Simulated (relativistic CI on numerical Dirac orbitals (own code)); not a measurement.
## Forbidden lines of Fr LXXI

Computed by Dirac-Coulomb-Breit CI, orbitals from a KLI potential per configuration, model QED (radiative potential, 1s self-energy scaled to tabulated hydrogen-like ionisation energies), unscaled Slater integrals (own radial code, finite nucleus).

Configuration list (outside the closed core [Ne]): 3s2 3p5, 3s2 3p4 3d, 3s 3p6, 3s 3p5 3d, 3s 3p4 3d2, 3p6 3d, 3s2 3p3 3d 4p, 3s2 3p4 4s, 3s 3p4 3d 4s, 3p6 4s, 3s2 3p4 4p, 3p6 4p, 3s2 3p3 3d2, 3s2 3p2 3d3, 3s 3p3 3d3, 3s2 3p2 3d2 4s, 3s2 3p2 3d2 4p. Double excitations out of closed p, d and f shells are left out; levels of such configurations are missing from the list, as are those of other unlisted configurations, and high levels can miss mixing partners.

| λ vac (Å) | Lower | Upper | Type | A (s⁻¹) | gf | Branching (%) |
| --- | --- | --- | --- | --- | --- | --- |
| 15.610 | 3s2 3p4 3d 2F_7/2 [7] | 3s2 3p4 3d 2F_7/2 [63] | M1 | 4.04e+08 | 1.18e-04 | 7.6 |
| 15.653 | 3s2 3p4 3d 4F_9/2 [8] | 3s2 3p4 3d 2F_7/2 [63] | M1 | 1.39e+09 | 4.09e-04 | 26.1 |
| 15.976 | 3s2 3p4 3d 2F_7/2 [7] | 3s2 3p4 3d 2F_5/2 [61] | M1 | 2.59e+09 | 5.94e-04 | 47.8 |
| 16.000 | 3s2 3p4 3d 2F_7/2 [7] | 3s2 3p4 3d 2G_9/2 [60] | M1 | 3.75e+08 | 1.44e-04 | 7.7 |
| 16.044 | 3s2 3p4 3d 4F_9/2 [8] | 3s2 3p4 3d 2G_9/2 [60] | M1 | 1.64e+09 | 6.33e-04 | 33.8 |
| 16.125 | 3s2 3p4 3d 4D_5/2 [3] | 3s2 3p4 3d 2G_7/2 [48] | M1 | 2.80e+08 | 8.73e-05 | 8.6 |
| 16.126 | 3s2 3p5 2P°_3/2 [1] | 3s2 3p5 2P°_1/2 [19] | E2 | 2.51e+08 | 1.95e-05 | 2.9 |
| 16.126 | 3s2 3p5 2P°_3/2 [1] | 3s2 3p5 2P°_1/2 [19] | M1 | 4.02e+09 | 3.14e-04 | 46.4 |
| 16.183 | 3s2 3p4 3d 2F_7/2 [5] | 3s2 3p4 3d 2G_7/2 [48] | E2 | 1.05e+08 | 3.29e-05 | 3.2 |
| 16.183 | 3s2 3p4 3d 2F_7/2 [5] | 3s2 3p4 3d 2G_7/2 [48] | M1 | 1.70e+09 | 5.34e-04 | 52.1 |
| 16.331 | 3s2 3p4 3d 2F_7/2 [7] | 3s2 3p4 3d 4D_7/2 [58] | M1 | 1.21e+09 | 3.88e-04 | 23.3 |
| 16.333 | 3s2 3p4 3d 4D_5/2 [3] | 3s2 3p4 3d 4F_3/2 [46] | M1 | 2.76e+09 | 4.42e-04 | 16.5 |
| 16.352 | 3s2 3p4 3d 2P_1/2 [9] | 3s2 3p4 3d 2P_3/2 [59] | M1 | 1.77e+09 | 2.83e-04 | 11.3 |
| 16.378 | 3s2 3p4 3d 4F_9/2 [8] | 3s2 3p4 3d 4D_7/2 [58] | M1 | 1.62e+09 | 5.20e-04 | 31.0 |
| 16.383 | 3s2 3p3 3d2 2H°_11/2 [25] | 3s2 3p3 3d2 2I°_13/2 [118] | E2 | 9.39e+07 | 5.29e-05 | 11.3 |
| 16.383 | 3s2 3p3 3d2 2H°_11/2 [25] | 3s2 3p3 3d2 2I°_13/2 [118] | M1 | 6.36e+08 | 3.58e-04 | 76.6 |
| 16.407 | 3s2 3p4 3d 2D_5/2 [10] | 3s2 3p4 3d 2F_7/2 [63] | M1 | 4.21e+08 | 1.36e-04 | 7.9 |
| 16.579 | 3s2 3p3 3d2 4G°_11/2 [35] | 3s2 3p3 3d2 4H°_13/2 [166] | E2 | 8.51e+07 | 4.91e-05 | 4.6 |
| 16.579 | 3s2 3p3 3d2 4G°_11/2 [35] | 3s2 3p3 3d2 4H°_13/2 [166] | M1 | 6.43e+08 | 3.71e-04 | 34.6 |
| 16.626 | 3s2 3p4 3d 2D_5/2 [10] | 3s2 3p4 3d 2D_5/2 [62] | M1 | 9.98e+08 | 2.48e-04 | 12.5 |
| 16.703 | 3s2 3p4 3d 2D_5/2 [12] | 3s2 3p4 3d 2F_7/2 [63] | M1 | 1.25e+08 | 4.19e-05 | 2.3 |
| 16.775 | 3s2 3p3 3d2 2P°_3/2 [42] | 3s2 3p3 3d2 2D°_3/2 [180] | M1 | 1.99e+09 | 3.35e-04 | 2.2 |
| 16.811 | 3s2 3p4 3d 2D_5/2 [10] | 3s2 3p4 3d 2F_5/2 [61] | M1 | 1.40e+09 | 3.57e-04 | 25.9 |
| 16.814 | 3s2 3p4 3d 2P_3/2 [11] | 3s2 3p4 3d 2D_5/2 [62] | M1 | 1.17e+09 | 2.99e-04 | 14.6 |
| 16.834 | 3s2 3p3 3d2 2H°_11/2 [25] | 3s2 3p3 3d2 4H°_11/2 [110] | M1 | 5.85e+08 | 2.98e-04 | 4.8 |
| 16.924 | 3s2 3p4 3d 2D_5/2 [10] | 3s2 3p4 3d 2P_3/2 [59] | M1 | 5.00e+08 | 8.58e-05 | 3.2 |
| 16.930 | 3s2 3p4 3d 2D_5/2 [12] | 3s2 3p4 3d 2D_5/2 [62] | M1 | 3.55e+08 | 9.16e-05 | 4.4 |
| 16.953 | 3s2 3p4 3d 2D_3/2 [6] | 3s2 3p4 3d 4F_3/2 [46] | M1 | 1.10e+09 | 1.90e-04 | 6.6 |
| 16.987 | 3s2 3p3 3d2 4F°_9/2 [38] | 3s2 3p3 3d2 4H°_13/2 [166] | E2 | 5.27e+07 | 3.19e-05 | 2.8 |
| 17.048 | 3s2 3p3 3d2 2G°_9/2 [30] | 3s2 3p3 3d2 2I°_13/2 [118] | E2 | 4.70e+07 | 2.87e-05 | 5.7 |
| 17.079 | 3s2 3p3 3d2 4G°_11/2 [35] | 3s2 3p3 3d2 6F°_11/2 [162] | M1 | 2.04e+09 | 1.07e-03 | 2.5 |
| 17.119 | 3s2 3p4 3d 2P_3/2 [11] | 3s2 3p4 3d 2P_3/2 [59] | M1 | 8.78e+08 | 1.54e-04 | 5.6 |
| 17.205 | 3s2 3p4 3d 2D_5/2 [10] | 3s2 3p4 3d 4D_7/2 [58] | M1 | 3.36e+08 | 1.19e-04 | 6.4 |
| 17.531 | 3s2 3p4 3d 2D_5/2 [12] | 3s2 3p4 3d 4D_7/2 [58] | M1 | 1.09e+09 | 4.00e-04 | 20.8 |
| 17.537 | 3s2 3p3 3d2 2G°_9/2 [30] | 3s2 3p3 3d2 4H°_11/2 [110] | M1 | 5.18e+08 | 2.86e-04 | 4.3 |
| 41.016 | 3s2 3p5 2P°_3/2 [1] | 3s2 3p4 3d 2F_7/2 [5] | E3 | 6.03e+00 | 1.22e-11 | 6.2 |
| 41.016 | 3s2 3p5 2P°_3/2 [1] | 3s2 3p4 3d 2F_7/2 [5] | M2 | 1.80e+01 | 3.64e-11 | 18.5 |
| 72.171 | 3s2 3p4 3d 2D_3/2 [6] | 3s2 3p4 3d 2D_5/2 [10] | M1 | 2.46e+07 | 1.15e-04 | 4.3 |
| 77.009 | 3s2 3p4 3d 4D_5/2 [3] | 3s2 3p4 3d 2F_7/2 [7] | M1 | 1.85e+07 | 1.31e-04 | 75.3 |
| 77.289 | 3s2 3p4 3d 2F_7/2 [5] | 3s2 3p4 3d 4F_9/2 [8] | M1 | 2.35e+07 | 2.11e-04 | 100.0 |
| 78.342 | 3s2 3p4 3d 2F_7/2 [5] | 3s2 3p4 3d 2F_7/2 [7] | M1 | 5.89e+06 | 4.34e-05 | 24.0 |
| 4525.8 | 3s2 3p4 3d 4D_5/2 [3] | 3s2 3p4 3d 2F_7/2 [5] | M1 | 7.35e+01 | 1.81e-06 | 75.3 |

Terms are leading LS components. Brackets give the number of a level in order of energy, since labels repeat. The list gives strong lines, with weight on those to low levels, among the lowest 200 of 2504 levels, so that lines to higher ones, which can be the strongest, are missing. Levels whose partners in the same complex of configurations lie outside the list can be far off, and so can their lines. Rates are taken at the computed energies, electric ones in the length gauge.

At this charge energies of transitions that change n are usually good to better than 1 %, and those within a shell (Δn = 0) to a few per cent.

LS names give the leading component of a level, which can be under half, so a name can repeat, a term be missing and a line seem to break the LS rules.

Run time: the run behind this took 2.1 s (wall time) on one thread of Arm Neoverse N1. The host was shared with other jobs.
